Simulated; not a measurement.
Reactions of H₅O₃ScSi (`[OH][Sc]([OH])[O][SiH3]`).

Computed with an electronic-structure code on PBE0-D4/def2-TZVP structures; ΔE is electronic, products minus reactants. CCSD(T)/CBS is the MP2 limit (def2-TZVPP, def2-QZVPP) plus CCSD(T) − MP2 in def2-TZVPP, frozen cores. This one scheme is used for every species. def2 core potentials past Kr. For Hf, In, Sc outer-core shells are correlated without core-valence functions, which leaves a few kJ/mol of doubt a bond. Scalar relativity is left out up to krypton. One conformer a species, not always the lowest.

Problem. Order these by ΔE at CCSD(T)/CBS, lowest first. (Estimate.)
A. `[OH][Sc]([OH])[O][SiH3]` + `[OH][Hf]([Cl])([Cl])[Cl]` → `[SiH3][O][Hf]([Cl])([Cl])[Cl]` + `[OH][Sc]([OH])[OH]`
B. `[OH][Sc]([OH])[O][SiH3]` + `[OH][In]([SH])[O][SiH3]` → `[SiH3][O][In]([SH])[O][SiH3]` + `[OH][Sc]([OH])[OH]`
C. `[OH][Sc]([OH])[O][SiH3]` + `NB(O)O` → `NB(O)O[SiH3]` + `[OH][Sc]([OH])[OH]`
D. `[OH][Sc]([OH])[O][SiH3]` + `NN` → `NN[SiH3]` + `[OH][Sc]([OH])[OH]`
E. `[OH][Sc]([OH])[O][SiH3]` + `NCS` → `[NH2][Sc]([OH])[OH]` + `[SiH3]OCS`
F. `[OH][Sc]([OH])[O][SiH3]` + `N[SiH2]S` → `N[SiH2]S[SiH3]` + `[OH][Sc]([OH])[OH]`

Solution. A (+4.5 kJ/mol), B (+14.6 kJ/mol), C (+25.4 kJ/mol), F (+51.8 kJ/mol), D (+77.3 kJ/mol), E (+109.2 kJ/mol).

Largest T1 diagnostic: 0.016, for `[OH][Sc]([OH])[OH]`.

Wall times of runs on species here: CCSD(T)/def2-QZVPP single point (2 runs), 9.1 s to 3.7 min each. They ran on 2 threads (processor not recorded), plus one NVIDIA H100 GPU for one of the runs. Some shared GPUs; development build.
